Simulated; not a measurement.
Reactions of C2H6BBr (`BC(C)Br`).

Computed with an electronic-structure code on PBE0-D4/def2-TZVP structures; ΔE is electronic, products minus reactants. CCSD(T)/CBS is the MP2 limit (def2-TZVPP, def2-QZVPP) plus CCSD(T) − MP2 in def2-TZVPP, frozen cores. This one scheme is used for every species. DFT in def2-TZVPP. B3LYP here is the variant with VWN-RPA as its local correlation; programs differ in this. For Br, Ga, Se outer-core shells are correlated without core-valence functions, which leaves a few kJ/mol of doubt a bond. Scalar relativity is left out up to krypton. One conformer a species, not always the lowest. Close contacts that the SMILES don't draw, and that count in the energies: Br···B 2.28 Å in `BC(C)Br`; Br···B 2.32 Å in `BCBr`; Cl···B 2.28 Å in `B[SiH2][SiH2]Cl`; N···B 1.97 Å in `B/C=N\BF`.

| reaction | CCSD(T)/CBS(def2) (kcal/mol) |
| --- | --- |
| `BC(C)Br` + `F[SiH2][SeH]` → `B[Se][SiH2]F` + `CCBr` | ? |
| `BC(C)Br` + `C=C=N` → `BC(C)N=C=C` + HBr | 8.7 |
| `BC(C)Br` + `O[SiH3]` → `BC(C)O[SiH3]` + HBr | 16.8 |
| `BC(C)Br` + `N[SiH](N)[SiH3]` → `CN[SiH](N)[SiH3]` + `BCBr` | 12.9 |
| `BC(C)Br` + NH₃ → `BN` + `CCBr` | -28.3 |
| `BC(C)Br` + `FC1=C[SiH2]O1` → `BC1=C[SiH2]O1` + `CC(F)Br` | 6.7 |
| `BC(C)Br` + `[OH][GaH2]` → `B[O][GaH2]` + `CCBr` | ? |
| `BC(C)Br` + `C[SiH](F)P` → `BP[SiH](C)F` + `CCBr` | -5.0 |
| `BC(C)Br` + `[SiH3][SiH2]Cl` → `B[SiH2][SiH2]Cl` + `CCBr` | ? |
| `BC(C)Br` + `C=NBF` → `B/C=N\BF` + `CCBr` | 5.9 |

Task: Fill in the missing values. (Best estimate.)

Result: the program gave: `BC(C)Br` + `F[SiH2][SeH]` → `B[Se][SiH2]F` + `CCBr`: -14.8 kcal/mol; `BC(C)Br` + `[OH][GaH2]` → `B[O][GaH2]` + `CCBr`: -25.6 kcal/mol; `BC(C)Br` + `[SiH3][SiH2]Cl` → `B[SiH2][SiH2]Cl` + `CCBr`: +11.4 kcal/mol.

Largest T1 diagnostic: 0.016, for `B/C=N\BF`.

Wall-clock times of runs on species here (2 to 15 atoms): PBE0-D4/def2-TZVPP single point (25 runs), 0.46 to 7 s each on 2 to 4 threads, plus one NVIDIA H100 GPU for one of the runs; PBE0-D4/def2-TZVP vibrational analysis (21 runs), 3.5 s to 4 min each on 2 to 4 threads. They ran on various AMD EPYC, Arm Neoverse and Intel Xeon processors (where recorded). Some hosts and some GPUs were shared, and the program was a development build.
